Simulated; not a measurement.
A set of 12 reactions (ligand exchange), with CCSD(T)/CBS values in kJ/mol:

| reaction | ΔE |
| --- | --- |
| `[SiH3]C1[SiH2]S1` + `OB(O)O` → `OB(O)O[SiH3]` + `C1[SiH2]S1` | -76.2 |
| `[CH3][GeH]([OH])[F]` + `CCO` → `CC[O][GeH]([CH3])[F]` + H₂O | -6.9 |
| `C[CH2][Al]([OH])[F]` + `BO` → `B[O][Al]([OH])[F]` + `CC` | -134.7 |
| `C=C[SiH2]N[SiH](Cl)Cl` + `[AlH2][SH]` → `C=C[SiH2][S][AlH2]` + `N[SiH](Cl)Cl` | -5.3 |
| `CS[SiH3]` + HBr → `[SiH3]Br` + CH₃SH | -36.2 |
| `CCOB(F)F` + CH₃SH → `CSB(F)F` + `CCO` | 69.4 |
| `[AlH2][SiH2]Cl` + `N[SiH2]F` → `F[SiH2]N[SiH2]Cl` + `[AlH3]` | -66.1 |
| `N=[C](O)[AlH2]` + H₂S → `[AlH2][SH]` + `N=CO` | -124.9 |
| `[CH3][GeH]([OH])[F]` + NH₃ → `[CH3][GeH]([NH2])[OH]` + H–F | 62.8 |
| `C[O][Ga]([SH])[O]C` + CH₃OH → `C[O][Ga]([O]C)[O]C` + H₂S | 41.8 |
| `C=NBC` + `NCS` → `CBSCN` + `C=N` | -7.0 |
| `BS[CH2][GeH3]` + `CC(N)O` → `BNC(C)O` + `S[CH2][GeH3]` | -44.8 |

Isolated molecules relaxed with PBE0-D4/def2-TZVP; ΔE leaves out vibrations. CCSD(T)/CBS is the MP2 limit (def2-TZVPP, def2-QZVPP) plus CCSD(T) − MP2 in def2-TZVPP, frozen cores. This one scheme is used for every species. DFT in def2-TZVPP. B3LYP here is the variant with VWN-RPA as its local correlation; programs differ in this. For Br, Ga, Ge outer-core shells are correlated without core-valence functions, which leaves a few kJ/mol of doubt a bond. Scalar relativity is left out up to krypton. Each species was taken in one conformer, which may not be the lowest.

Question: Give the mean, mean absolute and largest difference (level minus CCSD(T)/CBS, kJ/mol) for: PBE-D4, r2SCAN-D4, PBE0-D4, ωB97M-V, B2PLYP, PBE, PBE0, B3LYP, HF/def2-TZVPP, MP2/def2-TZVPP, SCS-MP2/def2-TZVPP, CCSD/def2-TZVPP, HF/CBS(def2), CCSD/CBS(def2). (An estimate is asked.)

Answer: The calculation gave: 
```
             level  mean  mean absolute  largest
            PBE-D4   5.5            9.0     19.6
         r2SCAN-D4   1.9            4.3     12.0
           PBE0-D4   3.4            6.2     13.5
           ωB97M-V   1.5            3.1      8.4
            B2PLYP   0.6            3.9     11.0
               PBE   5.7            9.7     24.0
              PBE0   3.5            7.1     17.4
             B3LYP   2.4            6.2     16.1
     HF/def2-TZVPP  -3.2           13.1    -26.7
    MP2/def2-TZVPP  -1.7            2.4     -9.9
SCS-MP2/def2-TZVPP  -1.8            4.0     -9.7
   CCSD/def2-TZVPP  -0.3            3.4     -6.0
      HF/CBS(def2)  -3.4           14.1    -28.6
    CCSD/CBS(def2)  -0.4            2.2     -4.3
```

The largest T1 diagnostic in the set is 0.015, for `N=[C](O)[AlH2]` (customary mark 0.02).

CCSD(T)/CBS is a level of theory with its own doubt, and the functionals carry their triple-zeta basis error, so these figures describe this set and don't rank the functionals.

Wall-clock times of runs on species here (2 to 16 atoms): PBE-D4/def2-TZVPP single point (43 runs), 0.2 to 7.5 s each on 2 to 4 threads, plus one NVIDIA H100 GPU for 4 of the runs; B97M-V/def2-TZVPP single point (35 runs), 0.45 to 17 s each on 2 to 4 threads, plus one NVIDIA H100 GPU for one of the runs; MP2/def2-QZVPP single point (28 runs), 5.5 to 54 s each on 2 to 4 threads, plus one NVIDIA H100 GPU for 4 of the runs; PBE0-D4/def2-TZVP vibrational analysis (35 runs), 0.8 s to 4.2 min each on 2 to 4 threads, plus one NVIDIA H100 GPU for 2 of the runs. They ran on various AMD EPYC, Arm Neoverse and Intel Xeon processors (where recorded). Some hosts and some GPUs were shared with other jobs. The program was a development build.
